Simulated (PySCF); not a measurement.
C6H14OP (charge +1).
SMILES with atom numbers: `[CH3:1][O:2][CH2:3][P@H+:4]([CH3:5])[CH:6]1[CH2:7][CH2:8]1` (hydrogens: H9, H10, H11 on C1; H12, H13 on C3; H14 on P4; H15, H16, H17 on C5; H18 on C6; H19, H20 on C7; H21, H22 on C8)

The same species was optimised twice, with GFN2-xTB and with PBE0-D3(BJ)/def2-SVP (PySCF), and the same property calculations (PySCF, gas phase) were run on both structures.

```tsv
coordinate	GFN2-xTB	PBE0-D3(BJ)/def2-SVP	change
O2–C3 (Å)	1.403	1.379	-0.024
P4–C6 (Å)	1.795	1.775	-0.020
P4–C5 (Å)	1.799	1.792	-0.007
C6–C7 (Å)	1.508	1.514	+0.006
C6–C8 (Å)	1.509	1.514	+0.005
C1–O2 (Å)	1.420	1.415	-0.005
C7–C8 (Å)	1.488	1.485	-0.003
C3–P4 (Å)	1.823	1.824	+0.001
O2–C3–P4 (°)	98.1	105.2	+7.1
P4–C6–C8 (°)	117.1	119.9	+2.8
C3–P4–C6 (°)	114.3	111.6	-2.7
P4–C6–C7 (°)	118.1	119.9	+1.8
C5–P4–C6 (°)	112.3	113.9	+1.6
C3–P4–C5 (°)	109.1	108.6	-0.5
C7–C6–C8 (°)	59.1	58.7	-0.4
C1–O2–C3 (°)	114.6	114.4	-0.2
C1–O2–C3–P4 (°)	-179	-179	0
O2–C3–P4–C5 (°)	-58	-51	+7
C3–P4–C6–C7 (°)	-84	-83	+1
```

Rotational constants: A = 3569, B = 868.0, C = 747.4 MHz (GFN2-xTB) against A = 3495, B = 861.2, C = 733.7 MHz (PBE0-D3(BJ)/def2-SVP). Point groups within 0.08 Å: C1 and C1.

On the GFN2-xTB structure: HOMO (eV) -11.95 [PBE0/pcSseg-1]; LUMO (eV) -3.68 [PBE0/pcSseg-1]; GIAO shielding of C1 (ppm) 121.3 [PBE0/pcSseg-1]; GIAO shielding of O2 (ppm) 324.7 [PBE0/pcSseg-1]; GIAO shielding of C3 (ppm) 120.6 [PBE0/pcSseg-1]; GIAO shielding of P4 (ppm) 301.0 [PBE0/pcSseg-1]; GIAO shielding of C5 (ppm) 182.2 [PBE0/pcSseg-1]; GIAO shielding of C6 (ppm) 184.2 [PBE0/pcSseg-1]; GIAO shielding of C7 (ppm) 178.5 [PBE0/pcSseg-1]; GIAO shielding of C8 (ppm) 179.2 [PBE0/pcSseg-1].

What do these properties become on the PBE0-D3(BJ)/def2-SVP structure?

```tsv
property	level	on GFN2-xTB	on PBE0-D3(BJ)/def2-SVP	change
HOMO (eV)	PBE0/pcSseg-1	-11.95	-11.88	+0.07
LUMO (eV)	PBE0/pcSseg-1	-3.68	-3.78	-0.10
energy, GFN2-xTB geometry as zero (kcal/mol)	PBE0/pcSseg-1	0.0	-1.5	-1.5
GIAO shielding of C1 (ppm)	PBE0/pcSseg-1	121.3	120.7	-0.6
GIAO shielding of O2 (ppm)	PBE0/pcSseg-1	324.7	331.8	+7.1
GIAO shielding of C3 (ppm)	PBE0/pcSseg-1	120.6	121.3	+0.7
GIAO shielding of P4 (ppm)	PBE0/pcSseg-1	301.0	302.6	+1.6
GIAO shielding of C5 (ppm)	PBE0/pcSseg-1	182.2	181.9	-0.3
GIAO shielding of C6 (ppm)	PBE0/pcSseg-1	184.2	186.3	+2.1
GIAO shielding of C7 (ppm)	PBE0/pcSseg-1	178.5	175.8	-2.7
GIAO shielding of C8 (ppm)	PBE0/pcSseg-1	179.2	176.6	-2.6
```

The heavy atoms differ by 0.108 Å rms after alignment. Among bonds between heavy atoms O2–C3 changes most (-0.024 Å). Changes are differences of the printed values. Neither structure is proved a minimum here. One conformer (not necessarily the lowest) at the PBE0-D3(BJ)/def2-SVP geometry, without solvent, vibrations or thermal averaging.

Shape of the structure used: `[CH3:1][O:2][CH2:3][P@H+:4]([CH3:5])[CH:6]1[CH2:7][CH2:8]1`: C1–O2–C3–P4 -179°, O2–C3–P4–C5 -51°, C3–P4–C6–C7 -83°.

Wall time of the runs with 22 atoms in the input: PBE0/pcSseg-1 NMR shielding (2 runs), 37 to 42 s each; PBE0-D3(BJ)/def2-SVP geometry optimisation, 2.3 min. They ran on one thread of Arm Neoverse V1. This isn't a like-for-like benchmark. The hosts were shared with other jobs.
